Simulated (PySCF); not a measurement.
Computed shifts of a molecule C2H4GeN2, KT2/pcSseg-1 (PySCF), GIAO, gas phase, atoms alike by connectivity averaged where their shifts nearly agree, in ppm (number of nuclei): ¹⁵N: 386.7 (1), 320.0 (1). ¹³C: 198.2 (1), 115.2 (1). ¹H: 9.52 (1), 4.76 (3). References: ¹⁵N against NH3 (σ = 266.2 ppm); ¹³C against TMS (σ = 185.1 ppm); ⁷³Ge against GeH4 (σ = 1669.3 ppm); ¹H against TMS (σ = 31.47 ppm), references at their B3LYP-D3(BJ)/def2-TZVP geometries, non-relativistic. Coordinates come from a B3LYP-D3(BJ)/def2-SVP optimisation. Other conformers were not sampled.

Problem. Which structure fits?
A. N#C/C=[N]\[GeH3]
B. [CH]1=NC=[N][GeH2]1
C. C1=[N][GeH2][N]=C1
D. N#C/N=[CH]\[GeH3]

Solution. D, N#C/N=[CH]\[GeH3]
